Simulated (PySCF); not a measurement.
Choosing a molecule for a target property.

Each SMILES stands for a single optimised conformer of the isolated species, non-relativistic unless stated. Electronic properties by PySCF.

Dipoles, sizes and rotational constants follow the conformer. The torsions of the flexible species, by atom-mapped SMILES:
- `[CH2:1]=[CH:2][B:3]([PH2:4])[Br:5]`: C1–C2–B3–P4 179°, H–P4–B3–C2 -143°, H–P4–B3–C2 -43°
- `[CH3:1][CH2:2][N:3]([CH3:4])[c:5]1[cH:6][cH:7][c:8]([CH3:9])[cH:10][cH:11]1`: C1–C2–N3–C4 88°, C2–N3–C5–C6 -3°
- `[CH2:1]=[CH:2][C:3]1=[CH:4][GeH2:5][CH:6]=[CH:7]1`: C1–C2–C3–C4 177°
- `[CH2:1]=[CH:2][C:3](=[O:4])[Cl:5]`: C1–C2–C3–O4 2°

(1) Wanted: static isotropic polarisability between 100 au and 120 au (CAM-B3LYP/def2-SVPD) and HOMO energy above -9 eV (CAM-B3LYP/def2-SVPD), at PBE0-D3(BJ)/def2-SVP geometries. Which candidate meets both?
A. `C(C=C)(Cl)=O`
B. `c1(ccc(N(C)CC)cc1)C`
C. `C=CB(P)Br`
D. `C=CC1C=[CH][GeH2][CH]=1`

(2) Wanted: electronic spatial extent ⟨r²⟩ about the centre of nuclear charge below 800 bohr² (CAM-B3LYP/def2-SVPD) and HOMO–LUMO gap above 7.46 eV (CAM-B3LYP/def2-SVPD), at PBE0-D3(BJ)/def2-SVP geometries. Which candidate meets both?
A. `C(C=C)(Cl)=O`
B. `c1(ccc(N(C)CC)cc1)C`
C. `C=CC1C=[CH][GeH2][CH]=1`
D. `C=CB(P)Br`

## Answers

(1) D. Computed values:
| species | static isotropic polarisability | HOMO energy |
| --- | --- | --- |
| C(C=C)(Cl)=O | 55.7 au | -10.14 eV |
| C=CB(P)Br | 90.1 au | -8.63 eV |
| C=CC1C=[CH][GeH2][CH]=1 | 103.5 au | -7.73 eV |
| c1(ccc(N(C)CC)cc1)C | 131.7 au | -6.45 eV |

(2) A. Computed values:
| species | electronic spatial extent ⟨r²⟩ about the centre of nuclear charge | HOMO–LUMO gap |
| --- | --- | --- |
| C(C=C)(Cl)=O | 552 bohr² | 8.82 eV |
| C=CB(P)Br | 1003 bohr² | 7.41 eV |
| C=CC1C=[CH][GeH2][CH]=1 | 1266 bohr² | 7.19 eV |
| c1(ccc(N(C)CC)cc1)C | 2225 bohr² | 7.51 eV |

Time and hardware: 4 timed runs behind this (TDDFT CAM-B3LYP/def2-SVPD; inputs of 8 to 26 atoms) took 85 s to 4 min of wall time each, on 1 to 2 threads of various AMD EPYC, Arm Neoverse and Intel Xeon processors (where recorded). Some hosts were shared with other jobs.
